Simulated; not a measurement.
Values are calculated unless marked as measured or tabulated.
Species: Dy. Configuration: [Xe] 4f10 6s2.

Code: a radial shooting solver on a logarithmic mesh with Libxc functionals. Model: scalar-relativistic Kohn-Sham, SOGGA, spin-polarised, spherical densities, point nucleus; open shells are filled with parallel spins first (spin-orbit coupling, left out, can overturn this in heavy ions).

Energy parts (eV):
total: -330695.75
kinetic: 356794.79
electron-nucleus: -809468.13
Hartree: 129014.09
exchange-correlation: -7036.50

Orbitals (lengths in bohr, moments of r in powers of bohr; <r^-3> diverges for s and p1/2; r(90%) holds 90 % of the orbital's charge):
| orbital | occ. | eigenvalue (eV) | <1/r> | r(90%) | <r> | <r^-3> |
|---|---|---|---|---|---|---|
| 1s up | 1 | -53640.47 | 74.56 | 0.0382 | 0.02112 | - |
| 1s down | 1 | -53640.47 | 74.56 | 0.0382 | 0.02112 | - |
| 2s up | 1 | -8932.295 | 17.32 | 0.139 | 0.08979 | - |
| 2s down | 1 | -8932.249 | 17.32 | 0.139 | 0.08979 | - |
| 2p up | 3 | -7926.050 | 16.09 | 0.129 | 0.07947 | 12800 |
| 2p down | 3 | -7926.016 | 16.09 | 0.129 | 0.07946 | 12800 |
| 3s up | 1 | -1988.471 | 6.372 | 0.344 | 0.2347 | - |
| 3s down | 1 | -1986.879 | 6.376 | 0.344 | 0.2346 | - |
| 3p up | 3 | -1679.617 | 5.973 | 0.349 | 0.2335 | 2721 |
| 3p down | 3 | -1678.032 | 5.976 | 0.349 | 0.2334 | 2725 |
| 3d up | 5 | -1282.236 | 5.666 | 0.330 | 0.2122 | 364.3 |
| 3d down | 5 | -1281.017 | 5.669 | 0.330 | 0.2121 | 364.8 |
| 4s up | 1 | -394.3454 | 2.689 | 0.761 | 0.5300 | - |
| 4s down | 1 | -390.8876 | 2.688 | 0.762 | 0.5301 | - |
| 4p up | 3 | -292.6615 | 2.465 | 0.817 | 0.5618 | 611.0 |
| 4p down | 3 | -289.2413 | 2.464 | 0.818 | 0.5619 | 610.3 |
| 4d up | 5 | -154.2393 | 2.174 | 0.917 | 0.6097 | 68.45 |
| 4d down | 5 | -150.8679 | 2.171 | 0.918 | 0.6104 | 68.27 |
| 5s up | 1 | -49.6676 | 1.023 | 1.87 | 1.296 | - |
| 5s down | 1 | -47.9343 | 1.011 | 1.89 | 1.308 | - |
| 5p up | 3 | -25.8857 | 0.8503 | 2.27 | 1.537 | 77.99 |
| 5p down | 3 | -24.6352 | 0.8367 | 2.30 | 1.559 | 74.72 |
| 4f up | 7 | -4.3218 | 1.567 | 1.51 | 0.8627 | 9.106 |
| 6s up | 1 | -3.7361 | 0.3065 | 6.06 | 4.082 | - |
| 6s down | 1 | -3.6275 | 0.3011 | 6.15 | 4.149 | - |
| 4f down | 3 | -1.4141 | 1.523 | 1.64 | 0.9205 | 8.715 |

The highest occupied level is 4f down at -1.414 eV. The density falls to 0.001 e/bohr^3 at r = 5.17 bohr. Spin moment in Bohr magnetons: 4.

The run behind this took 0.31 s of wall time on one thread (processor not recorded).
